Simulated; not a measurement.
All-electron atom: neutral rhodium in [Kr] 4d8.5 5s0.5 (fractional occupations, a model configuration).

Method: scalar-relativistic Kohn-Sham, BLYP, spin-polarised, spherical densities, finite nucleus; open shells are filled with parallel spins first (spin-orbit coupling, left out, can overturn this in heavy ions); Fermi nuclear charge, rms radius 4.4945 fm; computed with a radial shooting solver on a logarithmic mesh with Libxc functionals.

Energy parts (hartree):
part                        energy
total                  -4784.63112
kinetic                 4955.25945
electron-nucleus      -11550.67867
Hartree                 1949.93720
exchange-correlation    -139.14911

Orbitals (lengths in bohr, moments of r in powers of bohr; r(max) is where P^2 peaks; r(90%) holds 90 % of the orbital's charge):
| orbital | occ. | eigenvalue (hartree) | r(max) | <r^2> | <r^4> | r(90%) |
|---|---|---|---|---|---|---|
| 1s up | 1 | -846.7171 | 0.02118 | 0.001438 | 5.365e-06 | 0.0585 |
| 1s down | 1 | -846.7168 | 0.02118 | 0.001438 | 5.365e-06 | 0.0585 |
| 2s up | 1 | -122.7022 | 0.1198 | 0.02374 | 0.0009691 | 0.219 |
| 2s down | 1 | -122.6943 | 0.1198 | 0.02374 | 0.0009691 | 0.219 |
| 2p up | 3 | -109.9738 | 0.09574 | 0.01869 | 0.0006941 | 0.201 |
| 2p down | 3 | -109.9678 | 0.09574 | 0.01869 | 0.0006940 | 0.201 |
| 3s up | 1 | -21.86350 | 0.3515 | 0.1748 | 0.04701 | 0.576 |
| 3s down | 1 | -21.85921 | 0.3515 | 0.1748 | 0.04699 | 0.576 |
| 3p up | 3 | -17.68012 | 0.3446 | 0.1773 | 0.05084 | 0.589 |
| 3p down | 3 | -17.67529 | 0.3447 | 0.1773 | 0.05080 | 0.589 |
| 3d up | 5 | -10.98691 | 0.2912 | 0.1641 | 0.05105 | 0.588 |
| 3d down | 5 | -10.97963 | 0.2913 | 0.1640 | 0.05098 | 0.588 |
| 4s up | 1 | -2.98501 | 0.8814 | 1.092 | 1.808 | 1.43 |
| 4s down | 1 | -2.95052 | 0.8805 | 1.090 | 1.802 | 1.43 |
| 4p up | 3 | -1.80842 | 0.9445 | 1.350 | 2.926 | 1.61 |
| 4p down | 3 | -1.77220 | 0.9434 | 1.349 | 2.923 | 1.61 |
| 4d up | 5 | -0.18550 | 1.153 | 3.389 | 28.29 | 2.71 |
| 4d down | 3.5 | -0.15031 | 1.153 | 3.564 | 33.29 | 2.79 |
| 5s up | 0.5 | -0.15015 | 2.681 | 13.07 | 298.6 | 5.12 |
| 5s down | 0 | -0.13133 | 2.735 | 14.14 | 357.8 | 5.36 |

The highest occupied level is 5s up at -4.086 eV. The density falls to 0.001 e/bohr^3 at r = 4.31 bohr. The spin density at the nucleus is 5.800 e/bohr^3 (1s 0.011, 2s -0.384, 3s 0.181, 4s -0.806, 5s 6.798). Spin moment in Bohr magnetons: 2. Summed over all electrons, <r^2> = 49.45 bohr^2, which gives a Langevin (diamagnetic) susceptibility term of -39.2 x 10^-6 cm^3/mol.

Run time: the run behind this needed 0.26 s of wall time on one thread (processor not recorded).
